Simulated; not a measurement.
Reactions of BH₅O₂SiTe, SMILES `OB(O)[Te][SiH3]`.

Program: an electronic-structure code. Geometries: PBE0-D4/def2-TZVP. ΔE: electronic, gas phase. CBS: MP2 limit from def2 TZ/QZ plus the TZ coupled-cluster correction, frozen cores. This one scheme is used for every species. DFT in def2-TZVPP. def2 core potentials past Kr. For Sn, Te outer-core shells are correlated without core-valence functions, which leaves a few kJ/mol of doubt a bond. One conformer a species, not always the lowest.

```tsv
reaction	PBE-D4 (kJ/mol)	PBE0-D4 (kJ/mol)	CCSD(T)/CBS(def2) (kJ/mol)
`OB(O)[Te][SiH3]` + `[CH3][AlH2]` → `[CH3][AlH][Te][SiH3]` + `OBO`	-94	-98	-100
`OB(O)[Te][SiH3]` + `NCCO` → `OCCN[SiH3]` + `OB(O)[TeH]`	29	29	24
`OB(O)[Te][SiH3]` + `FC(F)(F)S` → `OB(O)SC(F)(F)F` + `[SiH3][TeH]`	-17	-19	-16
`OB(O)[Te][SiH3]` + `[NH2][SnH2][OH]` → `[OH][SnH2][NH][SiH3]` + `OB(O)[TeH]`	15	12	2
`OB(O)[Te][SiH3]` + H₂ → `OB(O)[TeH]` + SiH₄	52	50	48
`OB(O)[Te][SiH3]` + `CCC` → `CC(C)[Te]B(O)O` + SiH₄	93	98	84
`OB(O)[Te][SiH3]` + CH₄ → `C[Te]B(O)O` + SiH₄	107	109	100
`OB(O)[Te][SiH3]` + `CCl` → `[SiH3][Te]CCl` + `OBO`	87	91	83
`OB(O)[Te][SiH3]` + `C=CCO` → `C=CCOB(O)O` + `[SiH3][TeH]`	-68	-75	-80
`OB(O)[Te][SiH3]` + `FC(F)F` → `OB(O)[Te]C(F)(F)F` + SiH₄	106	118	114
```

Largest T1 diagnostic: 0.013, for `[NH2][SnH2][OH]`.

Wall-clock times of runs on species here: PBE0-D4/def2-TZVP vibrational analysis (18 runs), 0.15 s to 4.9 min each. They ran on 2 to 4 threads of various AMD EPYC and Arm Neoverse processors (where recorded), plus one NVIDIA H100 GPU for one of the runs. Some shared hosts and GPUs; development build.
